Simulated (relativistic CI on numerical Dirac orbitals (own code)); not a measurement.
**Po XLIII: computed level list**

Calculated at this level of theory: Dirac-Coulomb-Breit CI, separate exchange-only KLI orbitals for each configuration, model QED (radiative potential, 1s self-energy scaled to tabulated hydrogen-like ionisation energies), unscaled Slater integrals (own radial code, finite nucleus).

Configuration list (outside the closed core [Ar] 3d10): 4s2 4p6 4d6, 4s2 4p6 4d5 4f, 4s2 4p5 4d7, 4s2 4p4 4d8, 4s 4p6 4d7, 4s 4p6 4d6 4f, 4p6 4d8, 4s 4p5 4d8, 4s2 4p6 4d5 5s, 4s2 4p6 4d5 5d, 4s2 4p4 4d7 5s, 4s2 4p6 4d4 5s2, 4s 4p6 4d6 5s, 4s2 4p6 4d5 6s, 4p6 4d7 5s, 4p6 4d7 5p. Levels of other configurations are missing.

The lowest level is 4s2 4p6 4d6 3F_4, with 41 % of that term; Hund's rules for 4s2 4p6 4d6 give 5D with J = 4, of which the calculation keeps J, while another term leads.

```tsv
No.	Configuration	Term	J	E (cm⁻¹)	%	Next component (%)	Landé g	jj configuration (%)
1	4s2 4p6 4d6	3F	4	0	41	30 5D	1.244	4d5/2^2 (98)
2	4s2 4p6 4d6	3P	2	26400	39	21 3D	1.267	4d5/2^2 (97)
3	4s2 4p6 4d6	3P	0	92450	54	31 1S		4d5/2^2 (93)
4	4s2 4p6 4d6	5D	3	250967	61	25 3F	1.344	4d3/2^3 4d5/2^3 (98)
5	4s2 4p6 4d6	5D	4	259124	45	23 3H	1.182	4d3/2^3 4d5/2^3 (97)
6	4s2 4p6 4d6	5D	1	267403	47	32 3P	1.281	4d3/2^3 4d5/2^3 (98)
7	4s2 4p6 4d6	3G	5	294026	61	39 3H	1.130	4d3/2^3 4d5/2^3 (100)
8	4s2 4p6 4d6	3H	6	297782	66	34 1I	1.105	4d3/2^3 4d5/2^3 (100)
9	4s2 4p6 4d6	3F	2	313679	47	23 3P	0.989	4d3/2^3 4d5/2^3 (97)
10	4s2 4p6 4d6	3D	3	321498	33	26 3G	1.069	4d3/2^3 4d5/2^3 (98)
11	4s2 4p6 4d6	3P	0	353638	66	28 1S		4d3/2^3 4d5/2^3 (91)
12	4s2 4p6 4d6	3P	1	371030	66	28 3D	1.212	4d3/2^3 4d5/2^3 (98)
13	4s2 4p6 4d6	3D	2	373857	32	21 3P	1.117	4d3/2^3 4d5/2^3 (93)
14	4s2 4p6 4d6	1G	4	374985	44	26 3G	1.052	4d3/2^3 4d5/2^3 (97)
15	4s2 4p6 4d6	3F	3	381706	56	38 1F	1.060	4d3/2^3 4d5/2^3 (99)
16	4s2 4p6 4d6	5D	2	524238	64	25 3P	1.437	4d3/2^2 4d5/2^4 (98)
17	4s2 4p6 4d6	5D	0	534791	64	35 1S		4d3/2^2 4d5/2^4 (98)
18	4s2 4p6 4d6	3H	4	553131	42	36 3F	1.101	4d3/2^2 4d5/2^4 (99)
19	4s2 4p6 4d6	5D	3	562792	31	23 3D	1.205	4d3/2^2 4d5/2^4 (96)
20	4s2 4p6 4d6	3H	5	572942	61	38 3G	1.092	4d3/2^2 4d5/2^4 (100)
21	4s2 4p6 4d6	1I	6	590600	66	34 3H	1.050	4d3/2^2 4d5/2^4 (100)
22	4s2 4p6 4d6	3F	3	594160	42	40 3G	0.975	4d3/2^2 4d5/2^4 (99)
23	4s2 4p6 4d6	3D	1	599514	50	42 3P	0.991	4d3/2^2 4d5/2^4 (96)
24	4s2 4p6 4d6	1G	4	614167	49	33 3G	1.049	4d3/2^2 4d5/2^4 (97)
25	4s2 4p6 4d6	3F	2	614679	35	32 3P	1.053	4d3/2^2 4d5/2^4 (97)
26	4s2 4p6 4d6	3F	2	656766	67	18 3P	0.881	4d3/2^2 4d5/2^4 (98)
27	4s2 4p6 4d6	3F	4	678061	61	34 1G	1.153	4d3/2^2 4d5/2^4 (98)
28	4s2 4p6 4d6	1D	2	741921	78	9 3P	1.028	4d3/2^2 4d5/2^4 (97)
29	4s2 4p6 4d6	1S	0	805815	80	18 3P		4d3/2^2 4d5/2^4 (95)
30	4s2 4p6 4d6	3P	1	823679	60	40 5D	1.495	4d3/2 4d5/2^5 (99)
31	4s2 4p6 4d6	1G	4	878774	37	23 3F	1.030	4d3/2 4d5/2^5 (98)
32	4s2 4p6 4d6	3P	2	897061	31	26 1D	1.183	4d3/2 4d5/2^5 (97)
33	4s2 4p6 4d6	3F	3	906602	37	25 1F	1.065	4d3/2 4d5/2^5 (98)
34	4s2 4p6 4d6	3P	0	1149193	61	25 1S		4d5/2^6 (97)
35	4s2 4p5 4d7	5G°	6	1857488	64	30 3H°	1.264	4p3/2^3 4d5/2^3 (93)
36	4s2 4p5 4d7	3G°	5	1879467	40	34 5F°	1.235	4p3/2^3 4d5/2^3 (88)
37	4s2 4p5 4d7	3D°	3	1882895	43	14 3F°	1.207	4p3/2^3 4d5/2^3 (80)
38	4s2 4p5 4d7	3P°	0	1890521	57	34 1S°		4p3/2^3 4d5/2^3 (95)
39	4s2 4p6 4d5 4f	3G°	4	1892780	13	13 3H°	1.122	4d5/2 4f5/2 (74)
40	4s2 4p6 4d5 4f	3F°	3	1909981	13	11 3G°	1.166	4d5/2 4f5/2 (72)
41	4s2 4p5 4d7	3P°	2	1914079	23	17 3D°	1.289	4p3/2^3 4d5/2^3 (61)
42	4s2 4p6 4d5 4f	5D°	1	1932290	20	16 3D°	1.181	4d5/2 4f5/2 (69)
43	4s2 4p6 4d5 4f	3F°	2	1933237	23	14 3D°	1.015	4d5/2 4f5/2 (71)
44	4s2 4p5 4d7	3F°	4	1943016	33	18 5D°	1.205	4p3/2^3 4d5/2^3 (61)
45	4s2 4p6 4d5 4f	3G°	5	1948240	17	17 3H°	1.114	4d5/2 4f5/2 (83)
46	4s2 4p6 4d5 4f	5D°	0	1963401	40	35 3P°		4d5/2 4f5/2 (88)
47	4s2 4p5 4d7	3P°	2	1969631	32	27 1D°	1.231	4p3/2^3 4d5/2^3 (87)
48	4s2 4p5 4d7	3F°	4	1980092	35	18 5D°	1.202	4p3/2^3 4d5/2^3 (68)
49	4s2 4p5 4d7	3D°	3	2012036	22	17 5P°	1.305	4p3/2^3 4d5/2^3 (55)
50	4s2 4p5 4d7	3D°	3	2021237	44	12 3F°	1.226	4p3/2^3 4d5/2^3 (82)
51	4s2 4p6 4d5 4f	5G°	6	2024930	30	24 3H°	1.229	4d5/2 4f7/2 (89)
52	4s2 4p6 4d5 4f	3F°	4	2035109	17	16 5F°	1.222	4d5/2 4f7/2 (54)
53	4s2 4p5 4d7	3P°	1	2043307	17	16 4s2 4p6 4d5 4f 5D°	1.379	4p3/2^3 4d5/2^3 (41)
54	4s2 4p5 4d7	3D°	1	2058605	24	24 1P°	1.063	4p3/2^3 4d5/2^3 (69)
55	4s2 4p6 4d5 4f	3G°	5	2076455	17	15 3H°	1.100	4d5/2 4f7/2 (54)
56	4s2 4p6 4d5 4f	5D°	2	2077173	17	16 3D°	1.198	4d5/2 4f7/2 (52)
57	4s2 4p6 4d5 4f	3G°	3	2082489	21	14 5D°	1.096	4d5/2 4f7/2 (61)
58	4s2 4p5 4d7	5G°	5	2130049	59	13 5F°	1.242	4p3/2^3 4d3/2^3 4d5/2^4 (92)
59	4s2 4p6 4d5 4f	5F°	4	2135373	16	14 7F°	1.104	4d3/2^3 4d5/2^2 4f5/2 (71)
60	4s2 4p6 4d5 4f	7F°	3	2137989	17	13 3G°	1.178	4d3/2^3 4d5/2^2 4f5/2 (69)
61	4s2 4p5 4d7	3D°	2	2144102	17	15 5D°	1.131	4d3/2^3 4d5/2^2 4f5/2 (43)
62	4s2 4p6 4d5 4f	5F°	1	2147340	29	27 3D°	0.785	4d3/2^3 4d5/2^2 4f5/2 (43)
63	4s2 4p6 4d5 4f	3P°	0	2147693	31	20 5D°		4d3/2^3 4d5/2^2 4f5/2 (65)
64	4s2 4p5 4d7	3H°	6	2152735	45	20 3I°	1.155	4p3/2^3 4d3/2^3 4d5/2^4 (82)
65	4s2 4p5 4d7	5F°	4	2157175	25	16 3G°	1.212	4p3/2^3 4d3/2^3 4d5/2^4 (81)
66	4s2 4p6 4d5 4f	5I°	5	2161759	24	19 3H°	1.052	4d3/2^3 4d5/2^2 4f5/2 (75)
67	4s2 4p5 4d7	3D°	2	2163747	20	11 4s2 4p6 4d5 4f 7F°	1.268	4p3/2^3 4d3/2^3 4d5/2^4 (55)
68	4s2 4p5 4d7	3D°	3	2164716	18	16 3G°	1.085	4p3/2^3 4d3/2^3 4d5/2^4 (69)
69	4s2 4p6 4d5 4f	3D°	1	2164795	21	16 4s2 4p5 4d7 3P°	1.129	4d3/2^3 4d5/2^2 4f5/2 (36)
70	4s2 4p6 4d5 4f	3K°	6	2170942	23	23 3I°	1.027	4d3/2^3 4d5/2^2 4f5/2 (83)
```

Energies count from the lowest computed level; ° marks odd parity. Filled j subshells are mostly left out of the jj labels.

The mean weight of the leading LS term, summed over parents, in these 70 levels is 40 %, and that of the leading jj configuration (from the same eigenvectors) 83 %, so the LS labels are nominal.

At this charge energies of transitions that change n are usually good to better than 1 %, and those within a shell (Δn = 0) to a few per cent.

LS names give the leading component of a level, which can be under half, so a name can repeat, a term be missing and a line seem to break the LS rules.

Cost: the run behind this took 1.5 s of wall time on one thread (processor not recorded).
